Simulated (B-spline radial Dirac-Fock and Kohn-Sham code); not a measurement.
The computed values come from an atomic code on a B-spline grid: multi-electron Dirac-Fock with separately optimised hole states, Breit and Lamb-shift corrections added in first order. Free neutral atoms.

Problem. Order these X-ray lines by photon energy, lowest first.
A. Au Lη
B. Ge Kβ3
C. W Lβ7
D. Ta Lβ4
E. Ta Lβ1
F. Cm Lβ6

Solution. D (9216.1 eV), E (9343.1 eV), C (10123.8 eV), A (10300.2 eV), B (10975.1 eV), F (17278.1 eV).
